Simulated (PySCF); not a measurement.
In(Cl)2(OH)(NH3) (Cl2H4InNO), SMILES N.[OH][In]([Cl])[Cl] (of its parts, which are bonded in the computed structure), neutral, multiplicity 1.

Geometry: B3LYP-D3(BJ)/def2-SVP. The structure was generated by enumeration; whether it is a known compound was not checked. The def2 effective core potentials stand for the cores of In; spin–orbit coupling is left out. The values are those of a single conformer.

Two levels are set side by side: PBE/def2-TZVP (PySCF) and HF/def2-TZVP (PySCF). Same geometry, gas phase. Differences are taken from unrounded values.

```tsv
quantity	HF
orbital gap (eV)	13.39
highest occupied level (eV)	-11.80
lowest empty level (eV)	1.59
dipole moment (D)	4.63
mean polarisability (bohr³)	64.4
```

Task: What does PBE give, and how far is it from HF? (An estimate is asked for; the answer gives what the named calculation found.)

Result: 
```json
[
 {"quantity": "orbital gap (eV)", "PBE": "4.11", "PBE minus HF": "-9.28"},
 {"quantity": "highest occupied level (eV)", "PBE": "-6.65", "PBE minus HF": "5.15"},
 {"quantity": "lowest empty level (eV)", "PBE": "-2.54", "PBE minus HF": "-4.13"},
 {"quantity": "dipole moment (D)", "PBE": "4.73", "PBE minus HF": "0.11"},
 {"quantity": "mean polarisability (bohr³)", "PBE": "77.0", "PBE minus HF": "12.6"}
]
```

Without exact exchange PBE keeps part of each electron's self-repulsion, which lifts occupied levels and narrows the gap. Loosely held outer electrons make PBE densities more polarisable. Differences between two approximate levels are no errors against the true value.

Rough cost on one machine, each run with all the roots and properties that it gave: HF against PBE about 1/3.
